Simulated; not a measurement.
The input (input.yaml):

```yaml
crystal:
  periodic: [false, false, false]
  atoms:
    - { symbol: Si, position_ang: [-0.1897, 0.5276, 0.0134] }
    - { symbol: F, position_ang: [1.6805, -0.1466, 0.2896] }
    - { symbol: O, position_ang: [-0.0759, 1.1556, 1.4967] }
    - { symbol: O, position_ang: [0.3763, 1.2321, -1.333] }
    - { symbol: O, position_ang: [-1.8009, 0.5585, -0.216] }
    - { symbol: H, position_ang: [1.1595, -1.2325, 0.2131] }
    - { symbol: "N", position_ang: [-0.1114, -1.591, 0.0198] }
    - { symbol: H, position_ang: [0.7648, 1.1493, 1.947] }
    - { symbol: H, position_ang: [1.3217, 1.2703, -1.4579] }
    - { symbol: H, position_ang: [-2.1524, 1.1156, -0.9036] }
    - { symbol: H, position_ang: [-0.6144, -2.0104, 0.7815] }
    - { symbol: H, position_ang: [-0.358, -2.0285, -0.8507] }
magnetization:
  spin_polarized: true
basis:
  gaussian: { orbitals: STO-3G }
hamiltonian:
  xc: pbe0
relax:
  f_tol: 0.15
  max_steps: 25
  restrain:
    - { distance: [0, 6], at: 3.12, k: 30.0 }
    - { distance: [5, 1], at: 2.18, k: 30.0 }
    - { distance: [0, 1], at: 1.68, k: 30.0 }
    - { distance: [5, 6], at: 1.02, k: 30.0 }
```

Run as:

```bash
$ dft run input.yaml --threads 1 --pin off --max-ram 2048MiB --backend cpu --events-out ev --progress --plain --runs-dir out
```

Hardware: 1 thread of Intel(R) Xeon(R) Platinum 8488C (Sapphire Rapids), on a shared host.

Problem. Roughly how long does this run take, and how much memory?

Solution. 72 s, with a peak of 0.2 GiB, for 17 ionic steps.
